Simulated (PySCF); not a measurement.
Compound: C6H9ClO2.
Atom-mapped SMILES: `[CH2:1]=[C:2]([CH2:3][Cl:4])[O:5][C:6](=[O:7])[CH2:8][CH3:9]`

Cartesian coordinates in Å at the PBE0-D3(BJ)/def2-SVP level; atoms count from 1:
```xyz
18
C6H9ClO2 angstrom
C     -2.2450    0.8135   -0.7681
C     -1.7403   -0.1811   -0.0326
C     -2.5779   -1.1856    0.6820
Cl    -2.3874   -1.0518    2.4610
O     -0.4150   -0.4666    0.1836
C      0.6195    0.3552   -0.1181
O      0.5130    1.4088   -0.6781
C      1.9063   -0.2620    0.3573
C      3.1150    0.6116    0.0929
H     -1.6170    1.5326   -1.2874
H     -3.3305    0.9034   -0.8324
H     -2.2729   -2.2063    0.4121
H     -3.6383   -1.0440    0.4446
H      1.9937   -1.2477   -0.1305
H      1.7798   -0.4868    1.4296
H      4.0324    0.1257    0.4540
H      3.2297    0.8135   -0.9817
H      3.0173    1.5835    0.5975
```

Level of theory: delta-SCF UKS SCAN, pcX-2 on the ionised atom, pcseg-1 elsewhere, spin-free X2C in PySCF. Every row has its own mixed basis.

```tsv
ionised atom	basis functions	E(ground) (Eh)	E(ionised) (Eh)
C1	206	-845.96513	-835.29786
C2	206	-845.96851	-835.21357
C3	206	-845.96553	-835.21216
C6	206	-845.97085	-835.14615
C8	206	-845.96423	-835.25850
C9	206	-845.96301	-835.27194
O5	206	-845.99127	-826.15596
O7	206	-845.98885	-826.22163
Cl4	217	-846.13431	-742.19202
```

Question: What are the 1s binding energies?

Answer: E(ionised) − E(ground), at 27.2114 eV a hartree:

| atom | environment | difference (Eh) | binding energy (eV) |
| --- | --- | --- | --- |
| C1 | terminal =CH2 carbon | 10.66727 | 290.27 |
| C2 | vinylic carbon bearing oxygen | 10.75494 | 292.66 |
| C3 | sp3 C–Cl carbon | 10.75337 | 292.61 |
| C6 | ester carbonyl carbon | 10.82470 | 294.56 |
| C8 | sp3 carbon next to a carbonyl | 10.70573 | 291.32 |
| C9 | methyl carbon | 10.69107 | 290.92 |
| O5 | ester single-bonded oxygen | 19.83531 | 539.75 |
| O7 | ester carbonyl oxygen | 19.76722 | 537.89 |
| Cl4 | alkyl chlorine | 103.94229 | 2828.41 |

Question: How much do the ground-state energies differ, and what would follow from using one of them for all holes?

Answer: They run from -846.1343 Eh (core basis on Cl4) to -845.9630 Eh (on C9), 0.1713 Eh or 4.66 eV apart, though the state is the same; only basis and grid differ. Pairing the ion of C9 with the ground state of Cl4 would put its binding energy 4.66 eV too high.

Only 1s holes are shown. Spin contamination (⟨S²⟩ against 0.75 for a pure doublet) is marked for C 1s of C6 (0.87), which makes this value less certain. One conformer (not necessarily the lowest) at the PBE0-D3(BJ)/def2-SVP geometry, without solvent, vibrations or thermal averaging.

Time: 3.4 min wall. Hardware: an Arm Neoverse V1 with one thread (shared host).
